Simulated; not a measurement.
Trend from Hf+ to Rn+: ionisation energy by Delta-SCF between NIST ground configurations, and size. All-electron calculation, Dirac Kohn-Sham, PBEsol, spin-unpolarised, spherical densities, point nucleus; open shells are shared between the two j in proportion to 2j + 1. Program: a radial shooting solver on a logarithmic mesh with Libxc functionals.

[
 {"species": "Hf+", "configuration": "[Xe] 4f14 5d1 6s2", "IE (eV)": "15.634", "NIST (eV)": "14.61", "kind": "theory", "-e(HOMO) (eV)": "10.499 (5d5/2)", "outermost": "6s1/2", "<r> outermost (bohr)": "3.11", "r at 0.001 e/bohr^3 (bohr)": "4.57"},
 {"species": "Ta+", "configuration": "[Xe] 4f14 5d3 6s1", "IE (eV)": "14.979", "NIST (eV)": "16.2", "kind": "semi-emp.", "-e(HOMO) (eV)": "10.279 (5d5/2)", "outermost": "6s1/2", "<r> outermost (bohr)": "3.06", "r at 0.001 e/bohr^3 (bohr)": "4.38"},
 {"species": "W+", "configuration": "[Xe] 4f14 5d4 6s1", "IE (eV)": "15.698", "NIST (eV)": "16.4", "kind": "semi-emp.", "-e(HOMO) (eV)": "11.467 (5d5/2)", "outermost": "6s1/2", "<r> outermost (bohr)": "2.95", "r at 0.001 e/bohr^3 (bohr)": "4.31"},
 {"species": "Re+", "configuration": "[Xe] 4f14 5d5 6s1", "IE (eV)": "16.348", "NIST (eV)": "16.6", "kind": "semi-emp.", "-e(HOMO) (eV)": "12.622 (5d5/2)", "outermost": "6s1/2", "<r> outermost (bohr)": "2.85", "r at 0.001 e/bohr^3 (bohr)": "4.23"},
 {"species": "Os+", "configuration": "[Xe] 4f14 5d6 6s1", "IE (eV)": "16.944", "NIST (eV)": "17", "kind": "semi-emp.", "-e(HOMO) (eV)": "13.190 (6s1/2)", "outermost": "6s1/2", "<r> outermost (bohr)": "2.77", "r at 0.001 e/bohr^3 (bohr)": "4.16"},
 {"species": "Ir+", "configuration": "[Xe] 4f14 5d7 6s1", "IE (eV)": "17.502", "NIST (eV)": "17.0", "kind": "semi-emp.", "-e(HOMO) (eV)": "13.617 (6s1/2)", "outermost": "6s1/2", "<r> outermost (bohr)": "2.69", "r at 0.001 e/bohr^3 (bohr)": "4.08"},
 {"species": "Pt+", "configuration": "[Xe] 4f14 5d9", "IE (eV)": "20.013", "NIST (eV)": "18.6", "kind": "exp.", "-e(HOMO) (eV)": "13.808 (5d5/2)", "outermost": "5d5/2", "<r> outermost (bohr)": "1.68", "r at 0.001 e/bohr^3 (bohr)": "3.85"},
 {"species": "Au+", "configuration": "[Xe] 4f14 5d10", "IE (eV)": "21.259", "NIST (eV)": "20.20", "kind": "exp.", "-e(HOMO) (eV)": "14.758 (5d5/2)", "outermost": "5d5/2", "<r> outermost (bohr)": "1.60", "r at 0.001 e/bohr^3 (bohr)": "3.78"},
 {"species": "Hg+", "configuration": "[Xe] 4f14 5d10 6s1", "IE (eV)": "19.014", "NIST (eV)": "18.757", "kind": "exp.", "-e(HOMO) (eV)": "14.768 (6s1/2)", "outermost": "6s1/2", "<r> outermost (bohr)": "2.50", "r at 0.001 e/bohr^3 (bohr)": "3.89"},
 {"species": "Tl+", "configuration": "[Hg]", "IE (eV)": "20.849", "NIST (eV)": "20.428", "kind": "exp.", "-e(HOMO) (eV)": "16.379 (6s1/2)", "outermost": "6s1/2", "<r> outermost (bohr)": "2.38", "r at 0.001 e/bohr^3 (bohr)": "3.94"},
 {"species": "Pb+", "configuration": "[Hg] 6p1", "IE (eV)": "13.609", "NIST (eV)": "15.032", "kind": "exp.", "-e(HOMO) (eV)": "9.383 (6p3/2)", "outermost": "6p3/2", "<r> outermost (bohr)": "3.09", "r at 0.001 e/bohr^3 (bohr)": "4.21"},
 {"species": "Bi+", "configuration": "[Hg] 6p2", "IE (eV)": "15.469", "NIST (eV)": "16.703", "kind": "exp.", "-e(HOMO) (eV)": "10.858 (6p3/2)", "outermost": "6p3/2", "<r> outermost (bohr)": "2.88", "r at 0.001 e/bohr^3 (bohr)": "4.33"},
 {"species": "Po+", "configuration": "[Hg] 6p3", "IE (eV)": "17.253", "NIST (eV)": "19", "kind": "semi-emp.", "-e(HOMO) (eV)": "12.253 (6p3/2)", "outermost": "6p3/2", "<r> outermost (bohr)": "2.71", "r at 0.001 e/bohr^3 (bohr)": "4.35"},
 {"species": "At+", "configuration": "[Hg] 6p4", "IE (eV)": "18.990", "NIST (eV)": "17.88", "kind": "semi-emp.", "-e(HOMO) (eV)": "13.597 (6p3/2)", "outermost": "6p3/2", "<r> outermost (bohr)": "2.56", "r at 0.001 e/bohr^3 (bohr)": "4.32"},
 {"species": "Rn+", "configuration": "[Hg] 6p5", "IE (eV)": "20.703", "NIST (eV)": "19.0", "kind": "theory", "-e(HOMO) (eV)": "14.909 (6p3/2)", "outermost": "6p3/2", "<r> outermost (bohr)": "2.43", "r at 0.001 e/bohr^3 (bohr)": "4.27"}
]

Reference values: NIST Atomic Spectra Database (exp. = measured, semi-emp. = semi-empirical, theory = theoretical value adopted there). Spin polarisation and multiplet splitting are left out, so open shells lie too high by an amount that depends on their filling. Sharing an open shell by 2j + 1 raises it above the true ground level by a part of the spin-orbit splitting, which enters the differences from NIST.

Beside tabulated values, note that spin-unpolarised runs miss the spin-polarisation part of the exchange energy of open shells.

Run times: 30 timed runs behind this took 0.23 to 0.28 s of wall time each (median 0.25 s), on one thread (processor not recorded).
